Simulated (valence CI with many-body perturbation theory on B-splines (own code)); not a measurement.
# Questions on Cn LXII

Calculated by valence CI with perturbative core correlation (CI+MBPT): five valence electrons over a frozen Dirac-Fock core [Kr] 4d10, a basis of 7 s, 7 p, 7 d, 7 f, 4 g, 2 h functions for each j, with the one-electron correlation potential Σ1, the two-electron term Σ2, the three-electron term Σ3, Breit, model QED; selected CI, second order for the rest, scaled by the run's own slope (own B-spline code, finite nucleus).

The last digits are not significant, and no measured levels were compared; by estimate large intervals hold to a few tenths of a per cent, small ones and those within an open d or f shell to about a per cent. Among the levels kept, up to 970 cm⁻¹ of a level comes from second order outside the variational space, and about a tenth of that is noise between levels of different J, which matters for small intervals. Only levels of the ground parity were solved; by the run's estimate the other parity begins above the list, which can be wrong where configurations are misplaced. The start configuration was taken from a lighter ion of the sequence.

Levels are named by their leading jj configuration (3d3/2^4 stands for four electrons in 3d with j = 3/2), which in mixed levels can hold well under half, so a name can repeat and another be missing.

Rates and lifetimes use the calculated energies. Strong lines usually hold to 10 to 20 %, long lifetimes can be off by a factor of two.

(1) What is the ground level?

(2) How well does LS coupling describe the low levels?

(3) Name the longest-lived excited levels whose lifetime is computed, and their main decay.

(4) What is the ionisation energy?

Answers

(1) (4f5/2^5) J=5/2, composition 34 % 4f5 4G° + 24 % 4f5 2F° + 13 % 4f5 6H°, g = 0.786.

(2) Among the lowest 20 levels the leading LS term, summed over configurations, holds 30 % on average. For single configurations the figures are 30 % in LS and 97 % in jj coupling. Terms mix most in the J = 9/2 level at 437220 cm⁻¹, where the leading one holds 20 %.

(3) (4f5/2^4 4f7/2) J=11/2 at 380830 cm⁻¹ lives 36.7 ms, mostly by M1 to (4f5/2^4 4f7/2) J=9/2. The lifetime of (4f5/2^4 4f7/2) J=15/2 is too uncertain to give, and may be longer. The lifetime of (4f5/2^3 4f7/2^2) J=21/2 is too uncertain to give, and may be longer.

(4) 3945 eV.

Run time: the run behind this took 4.9 min of wall time on one thread of Intel Xeon at 2.3 GHz. The host was shared with other jobs.
